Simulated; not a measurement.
Mulliken charges of `COBBr` from ωB97M-V/def2-TZVPP (PBE0-D4/def2-TZVP geometry).

```tsv
atom	x (Å)	y (Å)	z (Å)	charge (e)
C1	0.353	1.072	0.178	-0.138
O2	0.235	-0.081	-0.639	-0.224
B3	-0.363	-1.189	-0.209	0.043
Br4	-0.463	-2.687	-1.403	-0.097
H5	-0.149	1.902	-0.319	0.130
H6	-0.093	0.909	1.163	0.098
H7	1.411	1.311	0.290	0.130
H8	-0.838	-1.294	0.882	0.059
```

**Question.** By hand: the dipole of these point charges (1 e Å = 4.8032 D).

**Answer.** Σ q r = (0.033, 0.510, 0.408) e Å, of length 0.654 e Å = 3.14 D.

**Question.** How does the dipole of the full density compare? (Estimate.)

**Answer.** The program gave: (0.056, 0.502, 0.343) e Å, 2.93 D; the point charges give 1.07 times that, at 5° from its direction.

Point charges leave out the atoms' own dipoles, such as those of lone pairs, and Mulliken's split depends on the basis, so the close match here is no proof of good charges.

Wall-clock times of runs on this molecule (8 atoms): PBE0-D4/def2-TZVPP single point, 1.4 s; B97M-V/def2-TZVPP single point, 3.9 s; PBE0-D4/def2-TZVP relaxation, 11 s; PBE0-D4/def2-TZVP vibrational analysis, 51 s. They ran on 2 threads (processor not recorded). The program was a development build.
